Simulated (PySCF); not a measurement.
Unrelated species, one level of theory. Level of theory: PySCF, TDDFT B3LYP/def2-SVPD, vertical, gas phase, core orbitals frozen in the response. Geometries: GFN2-xTB; one conformer of each isolated species. Triplets are in the Tamm–Dancoff approximation. Ions are computed without counter-ions or solvent.

Question: Rank by computed S1–T1 gap, highest first.
A. `C=C/C(C)=C/C`
B. `[C@H]1(C)C=CCC1`
C. `CS[SiH2]C1=CC[C@@H]1F`
D. `C(C=C)C(C)=C`
E. `c1c[nH+]c[nH]1`
F. `[SiH2]1C[Si](C)(C1)F`
G. `CN1N=C(O)C=CC1=O`

Answer: A (2.34 eV), B (1.96 eV), E (1.80 eV), D (1.64 eV), G (1.29 eV), C (0.39 eV), F (0.25 eV).

```tsv
SMILES	S1−T1 (eV)	S1 (eV)	T1 (eV)	S1 mainly	T1 mainly	f(S1)
C=C/C(C)=C/C	2.34	5.64	3.29	H→L (97%)	H→L (96%)	0.704
C[C@H]1C=CCC1	1.96	6.39	4.42	H→L+1 (83%)	H→L (86%)	0.021
c1c[nH+]c[nH]1	1.80	6.31	4.51	H→L (96%)	H→L (98%)	0.147
C=CCC(=C)C	1.64	6.08	4.44	H→L (86%)	H→L (65%)	0.089
Cn1nc(O)ccc1=O	1.29	3.90	2.60	H→L (97%)	H→L (97%)	0.066
CS[SiH2]C1=CC[C@@H]1F	0.39	4.32	3.93	H→L (99%)	H-1→L (57%)	0.008
C[Si]1(F)C[SiH2]C1	0.25	6.73	6.49	H→L (97%)	H→L (95%)	0.007
```

H and L stand for HOMO and LUMO. For `C[C@H]1C=CCC1` and `CS[SiH2]C1=CC[C@@H]1F` the leading configurations of S1 and T1 differ. Singlets come from full response and triplets from the Tamm–Dancoff approximation.

Cost: 7 timed runs behind this (TDDFT B3LYP/def2-SVPD; inputs of 10 to 17 atoms) took 10 s to 1.9 min of wall time each (median 42 s), on one thread of Arm Neoverse N1 or Intel Xeon at 2.5 GHz (where recorded). Some hosts were shared with other jobs, which can slow a run.
